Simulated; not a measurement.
Results at the PBE0-D4/def2-TZVP geometry: HOMO–LUMO gap (B3LYP/def2-TZVPP) 10.74 eV; HOMO–LUMO gap (ωB97M-V/def2-TZVPP) 15.39 eV; HOMO–LUMO gap (PBE/def2-TZVPP) 8.65 eV.

Each molecule was computed in one conformer, which needn't be the lowest.

(1) Which molecule gave them?
A. `FCc1ccccc1`
B. `Cc1ccccc1`
C. `CC(F)(F)C(F)CF`
D. `FCOC(F)F`

Results:

(1) D. The others give `FCc1ccccc1`: 6.39, 10.88, 4.90; `Cc1ccccc1`: 6.39, 10.87, 4.92; `CC(F)(F)C(F)CF`: 10.16, 14.52, 8.11.

B3LYP here is the variant with VWN-RPA as its local correlation; programs differ in this.

Wall times of runs on species here: PBE0-D4/def2-TZVP vibrational analysis (4 runs), 84 s to 10 min each. They ran on 2 to 4 threads of various AMD EPYC and Arm Neoverse processors, plus one NVIDIA H100 GPU for 2 of the runs. Shared hosts and GPUs; development build.
